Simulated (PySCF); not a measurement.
Screening by computed properties: pick the candidate that meets the target.

Each SMILES stands for a single optimised conformer of the isolated species, non-relativistic unless stated. Electronic properties by PySCF.

The conformers computed, where there is a choice (atom-mapped SMILES and torsion angles):
- `[CH3:1][N+:2]#[C:3][CH2:4][CH:5]=[O:6]`: C3–C4–C5–O6 0°
- `[CH3:1][CH2:2][C@H:3]1[CH2:4][Si@H:5]([OH:6])[CH2:7]1`: C1–C2–C3–C4 178°, H–O6–Si5–C4 -45°
- `[O:1]=[C:2]=[C:3]([Cl:4])[CH2:5][C:6](=[O:7])[SiH3:8]`: C2–C3–C5–C6 52°, C3–C5–C6–O7 -116°
- `[F:1][C:2]([F:3])([F:4])/[P:5]=[P:6]/[CH2:7][SiH3:8]`: F1–C2–P5–P6 151°, P5–P6–C7–Si8 -88°
- `[CH:1]#[C:2][SiH2:3][Si:4]([F:5])([SiH3:6])[SiH3:7]`: C2–Si3–Si4–F5 180°

The conformers of `C[SiH]1CCOCC1` aren't listed.

Question: Wanted: lowest triplet excitation (Tamm–Dancoff) between 4.6 eV and 6 eV (TDA CAM-B3LYP/def2-SVPD) and smallest rotational constant above 2 GHz (GFN2-xTB), at GFN2-xTB geometries. Which candidate meets both?
A. `C[N+]#CCC=O`
B. `c1[n+](C)cco1`
C. `c1[nH]ncn1`
D. `CC[C@H]1C[Si@H](O)C1`

Answer: C. Computed values:
| species | lowest triplet excitation (Tamm–Dancoff) | smallest rotational constant |
| --- | --- | --- |
| C[N+]#CCC=O | 3.95 eV | 1.633 GHz |
| c1[n+](C)cco1 | 4.27 eV | 2.647 GHz |
| c1[nH]ncn1 | 4.91 eV | 5.115 GHz |
| CC[C@H]1C[Si@H](O)C1 | 6.47 eV | 1.011 GHz |

Question: Wanted: electronic spatial extent ⟨r²⟩ about the centre of nuclear charge above 1400 bohr² (CAM-B3LYP/def2-SVPD) and dipole moment below 3.4 D (CAM-B3LYP/def2-SVPD), at GFN2-xTB geometries. Which candidate meets both?
A. `c1n[nH]cn1`
B. `FC(F)(F)/P=P/C[SiH3]`
C. `O=C=C(Cl)CC(=O)[SiH3]`
D. `CC[C@H]1C[Si@H](O)C1`

Answer: C. Computed values:
```csv
species,electronic spatial extent ⟨r²⟩ about the centre of nuclear charge,dipole moment
c1n[nH]cn1,264 bohr²,2.89 D
CC[C@H]1C[Si@H](O)C1,1225 bohr²,1.49 D
O=C=C(Cl)CC(=O)[SiH3],1498 bohr²,2.28 D
FC(F)(F)/P=P/C[SiH3],2062 bohr²,3.82 D
```

Question: Wanted: static isotropic polarisability between 45 au and 70 au (CAM-B3LYP/def2-SVPD) and lowest singlet excitation above 5 eV (TDDFT CAM-B3LYP/def2-SVPD), at GFN2-xTB geometries. Which candidate meets both?
A. `c1nc[nH]n1`
B. `O=C=C(Cl)CC(=O)[SiH3]`
C. `FC(F)(F)/P=P/C[SiH3]`
D. `C#C[SiH2][Si](F)([SiH3])[SiH3]`
E. `C[SiH]1CCOCC1`
F. `C[n+]1ccoc1`
G. `C[N+]#CCC=O`

Answer: F. Computed values:
| species | static isotropic polarisability | lowest singlet excitation |
| --- | --- | --- |
| c1nc[nH]n1 | 40.4 au | 6.43 eV |
| C[n+]1ccoc1 | 48.8 au | 6.22 eV |
| C[N+]#CCC=O | 53.8 au | 4.57 eV |
| C[SiH]1CCOCC1 | 87.2 au | 7.18 eV |
| O=C=C(Cl)CC(=O)[SiH3] | 92.2 au | 2.78 eV |
| FC(F)(F)/P=P/C[SiH3] | 106.8 au | 3.26 eV |
| C#C[SiH2][Si](F)([SiH3])[SiH3] | 136.7 au | 5.49 eV |

Question: Wanted: HOMO–LUMO gap between 8 eV and 9.2 eV (CAM-B3LYP/def2-SVPD) and HOMO energy below -12 eV (CAM-B3LYP/def2-SVPD), at GFN2-xTB geometries. Which candidate meets both?
A. `FC(F)(F)/P=P/C[SiH3]`
B. `C[N+]#CCC=O`
C. `O=C=C(Cl)CC(=O)[SiH3]`
D. `C[n+]1ccoc1`
E. `c1nc[nH]n1`
F. `C[SiH]1CCOCC1`
G. `C#C[SiH2][Si](F)([SiH3])[SiH3]`

Answer: B. Computed values:
```
                       species  HOMO–LUMO gap  HOMO energy
          FC(F)(F)/P=P/C[SiH3]        6.75 eV     -8.81 eV
         O=C=C(Cl)CC(=O)[SiH3]        7.07 eV     -8.35 eV
C#C[SiH2][Si](F)([SiH3])[SiH3]        8.70 eV     -9.11 eV
                   C[N+]#CCC=O        9.02 eV    -14.17 eV
                   C[n+]1ccoc1        9.38 eV    -14.59 eV
                 C[SiH]1CCOCC1       10.03 eV     -8.68 eV
                    c1nc[nH]n1       10.46 eV     -9.34 eV
```

Cost: 8 timed runs behind this (TDDFT CAM-B3LYP/def2-SVPD; inputs of 8 to 19 atoms) took 13 s to 2.1 min of wall time each (median 40 s), on one thread of various AMD EPYC, Arm Neoverse and Intel Xeon processors (where recorded). Some hosts were shared, so the times are rough.
